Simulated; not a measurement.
The dubnium ion Db3+, configuration [Rn] 5f14 6d1 6f1 (not the ground configuration). All-electron calculation, scalar-relativistic Kohn-Sham, PBE, spin-polarised, spherical densities, finite nucleus; open shells are filled with parallel spins first (spin-orbit coupling, left out, can overturn this in heavy ions); Fermi nuclear charge, rms radius 5.96 fm (estimated from 0.836 A^(1/3) + 0.57 fm). Program: a radial shooting solver on a logarithmic mesh with Libxc functionals.

Unscreened Slater integrals over Kohn-Sham orbitals (cm^-1). They are taken over the spin-up orbitals.

integral,value
"F0(6f,6f)",47934
"F2(6f,6f)",26114
"F4(6f,6f)",17382
"F6(6f,6f)",12840
"F0(6f,6d)",58707
"F2(6f,6d)",20437
"F4(6f,6d)",10988
"G1(6f,6d)",16002
"G3(6f,6d)",9975.1
"G5(6f,6d)",7110.0
"F0(6f,5f)",61534
"F2(6f,5f)",7253.1
"F4(6f,5f)",2475.0
"F6(6f,5f)",1428.3
"G0(6f,5f)",1563.3
"G2(6f,5f)",1723.6
"G4(6f,5f)",1341.3
"G6(6f,5f)",1051.9
"F0(6f,6p)",60348
"F2(6f,6p)",12876
"G2(6f,6p)",3053.9
"G4(6f,6p)",2240.5
"F0(6d,6d)",99490
"F2(6d,6d)",53683
"F4(6d,6d)",36051
"F0(6d,5f)",123130
"F2(6d,5f)",37772
"F4(6d,5f)",19222
"G1(6d,5f)",16314
"G3(6d,5f)",13462
"G5(6d,5f)",10506
"F0(6d,6p)",114260
"F2(6d,6p)",55831
"G1(6d,6p)",61902
"G3(6d,6p)",39028
"F0(5f,5f)",222780
"F2(5f,5f)",111790
"F4(5f,5f)",73631
"F6(5f,5f)",54334
"F0(5f,6p)",164810
"F2(5f,6p)",68871
"G2(5f,6p)",38993
"G4(5f,6p)",29767
"F0(6p,6p)",142300
"F2(6p,6p)",78193

Derived for the open shells (J is the average intra-shell exchange parameter used in DFT+U). 6d: Racah B = F2/49 - 5 F4/441 = 686.8 cm^-1, C = 35 F4/441 = 2861 cm^-1, C/B = 4.17, F4/F2 = 0.672, J = (F2 + F4)/14 = 6410 cm^-1. 6f: F4/F2 = 0.666, F6/F2 = 0.492, J = (286 F2 + 195 F4 + 250 F6)/6435 = 2186 cm^-1.

The run behind this took 0.36 s of wall time on one thread (processor not recorded).
